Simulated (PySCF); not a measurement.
Cards and structures have been mixed up. Pair them.

Structures:
1. `CCC[O][GeH2][NH2]`
2. `C[N+]#[C-]->[Al]([F])([F])[F]`
3. `C=C(CCl)[SiH2][GeH2][O][SiH3]`
4. `F[C@@H]1[C@@H](B(Cl)Cl)C12CC2`

Card P (geometry PBE0-D3(BJ)/def2-SVP):
- Rotational constants A, B, C: 0.897, 0.671, 0.587 GHz
- Static isotropic polarisability (CAM-B3LYP/def2-SVPD): 137.1 au
- 13C chemical shifts (computed TMS as zero) by class (GIAO KT2/pcSseg-1): 142.2 (1 C), 132.0 (1 C), 58.4 (1 C) ppm
- Lowest triplet excitation (Tamm–Dancoff) (TDA CAM-B3LYP/def2-SVPD): 4.03 eV
- Dipole moment (CAM-B3LYP/def2-SVPD): 2.85 D
- Isotropic shieldings of nuclei other than C and H, by class (GIAO KT2/pcSseg-1): 340 (1 O), 398 (1 Si), 424 (1 Si), 804 (1 Cl), 1369 (1 Ge) ppm

Card Q (geometry PBE0-D3(BJ)/def2-SVP):
- Rotational constants A, B, C: 1.585, 0.723, 0.648 GHz
- Static isotropic polarisability (CAM-B3LYP/def2-SVPD): 95.9 au
- Isotropic shieldings of nuclei other than C and H, by class (GIAO KT2/pcSseg-1): 45 (1 B), 363 (1 F), 672 (2 Cl) ppm
- Vertical ionisation energy (ΔSCF CAM-B3LYP/def2-SVPD): 10.33 eV
- HOMO energy (CAM-B3LYP/def2-SVPD): -9.65 eV

Card R (geometry PBE0-D3(BJ)/def2-SVP):
* Rotational constants A, B, C: 3.232, 1.022, 1.021 GHz
* Static isotropic polarisability (B3LYP/def2-SVPD): 51.7 au
* Lowest triplet excitation (Tamm–Dancoff) (TDA B3LYP/def2-SVPD): 6.45 eV
* Lowest singlet excitation (TDDFT B3LYP/def2-SVPD): 7.16 eV (173 nm, f = 0.005 summed over 2 states within 0.01 eV)
* Isotropic shieldings of nuclei other than C and H, by class (GIAO B3LYP/pcSseg-1 (pcSseg-2 on Al)): 84 (1 N), 349 (3 F), 511 (1 Al) ppm
* 13C chemical shifts (computed TMS as zero) by class (GIAO B3LYP/pcSseg-1 (pcSseg-2 on Al)): 141.9 (1 C), 26.1 (1 C) ppm
* Strongest line among the 15 lowest singlet transitions (TDDFT B3LYP/def2-SVPD): S8 at 7.70 eV (161 nm, f = 0.123)

Card S (geometry PBE0-D3(BJ)/def2-SVP):
* Rotational constants A, B, C: 9.501, 0.805, 0.764 GHz
* Static isotropic polarisability (B3LYP/def2-SVPD): 83.0 au
* Lowest singlet excitation (TDDFT B3LYP/def2-SVPD): 6.48 eV (191 nm, f = 0.042)
* Core binding energies (ΔSCF SCAN, pcX-2 on the ionised atom, pcseg-1 elsewhere, spin-free X2C): C1s 290.4, C1s 290.6, C1s 291.7, N1s 404.7, O1s 537.1 eV
* Lowest triplet excitation (Tamm–Dancoff) (TDA B3LYP/def2-SVPD): 6.12 eV
* Dipole moment (B3LYP/def2-SVPD): 0.30 D
* HOMO energy (B3LYP/def2-SVPD): -7.38 eV

All species are isolated and taken at one optimised geometry, non-relativistic unless stated. Electronic properties by PySCF. NMR classes are plain means over equivalent atoms (diastereotopic ones count apart unless rotation or inversion swaps them), as if these changed places fast.

Q: Which card belongs to which structure?

A: P = 3, Q = 4, R = 2, S = 1. What ties each card to its structure:
- 1 (card S), C3H11GeNO, monoisotopic mass 151.0 u, 6 heavy atoms: core lines of C, N and O; an asymmetric top with C = 0.764 GHz; polarisability 83.0 au for 76 electrons; dipole 0.30 D.
- 2 (card R), C2H3AlF3N, monoisotopic mass 125.0 u, 7 heavy atoms: 2 C in 2 classes; the least shielded carbon (141.9 ppm) is a carbon bonded to Al and N; a nearly prolate symmetric top with C = 1.021 GHz, the highest such constant on the cards; polarisability 51.7 au for 62 electrons.
- 3 (card P), C3H11ClGeOSi2, monoisotopic mass 227.9 u, 8 heavy atoms: 3 C in 3 classes; the least shielded carbon (142.2 ppm) is a fully substituted alkene carbon; an asymmetric top with C = 0.587 GHz, the lowest such constant on the cards; polarisability 137.1 au for 114 electrons; dipole 2.85 D.
- 4 (card Q), C5H6BCl2F, monoisotopic mass 166.0 u, 9 heavy atoms: an asymmetric top with C = 0.648 GHz; polarisability 95.9 au for 84 electrons.

Timing: 12 timed runs behind this (inputs of 10 to 19 atoms) took 13 s to 17 min of wall time each (median 71 s), on one thread of Arm Neoverse V1 (where recorded). For example: B3LYP/pcSseg-1 Al:pcSseg-2 NMR shielding (10 atoms), 13 s; KT2/pcSseg-1 NMR shielding (2 runs, 15 to 19 atoms), 30 to 74 s each; PBE0-D3(BJ)/def2-SVP geometry optimisation (4 runs, 10 to 19 atoms), 35 s to 17 min each; TDDFT B3LYP/def2-SVPD (2 runs, 10 to 17 atoms), 30 s to 4.5 min each; TDDFT CAM-B3LYP/def2-SVPD (2 runs, 15 to 19 atoms), 5.4 to 14 min each. Each time covers all that its run computed. Some hosts were shared with other jobs.
